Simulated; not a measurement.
The numbers below are computed, except where a source is named.
The osmium ion Os+, 75 electrons, occupied as [Xe] 4f14 5d6 6s1. Code: a radial shooting solver on a logarithmic mesh with Libxc functionals. Model: scalar-relativistic Kohn-Sham, PBE, spin-unpolarised, spherical densities, point nucleus.

Local quantities along the radius. ELF = 1/(1 + alpha^2) is the electron localisation function; alpha = (tau - tau_W)/tau_unif compares the Pauli kinetic energy density with that of the uniform gas; -r V(r) is the screened charge that the Kohn-Sham potential presents (atomic units). tau is taken from the large components.

r (bohr),ELF,alpha,-r V(r)
0.0007673,1.000,0.02201,75.69
0.00104,0.999,0.02316,75.56
0.001398,0.999,0.02506,75.38
0.001895,0.999,0.02822,75.13
0.002568,0.999,0.03340,74.80
0.003481,0.998,0.04212,74.36
0.004717,0.997,0.05758,73.77
0.006342,0.993,0.08616,73.02
0.008595,0.979,0.1477,72.00
0.01165,0.922,0.2917,70.70
0.01579,0.711,0.6371,69.02
0.02123,0.404,1.216,66.96
0.02877,0.353,1.353,64.34
0.03899,0.590,0.8331,61.17
0.05284,0.742,0.5891,57.32
0.07161,0.588,0.8375,52.76
0.09627,0.346,1.375,47.64
0.1305,0.567,0.8733,41.90
0.1768,0.713,0.6340,35.71
0.2397,0.349,1.365,29.25
0.3222,0.424,1.165,23.05
0.4367,0.715,0.6318,17.05
0.5918,0.531,0.9390,12.02
0.8021,0.336,1.405,8.266
1.087,0.572,0.8657,5.614
1.461,0.535,0.9326,3.781
1.981,0.313,1.482,2.617
2.684,0.230,1.830,1.996
3.638,0.152,2.363,1.621
4.891,0.046,4.558,1.445
6.629,0.004,16.84,1.235

On this mesh the ELF has minima near r = 0.025, 0.096, 0.28, 0.80 bohr, which separate the shells, and maxima near 0.053 (0.74), 0.18 (0.71), 0.44 (0.71), 1.3 (0.60).

The run behind this took 0.22 s of wall time on one thread (processor not recorded).
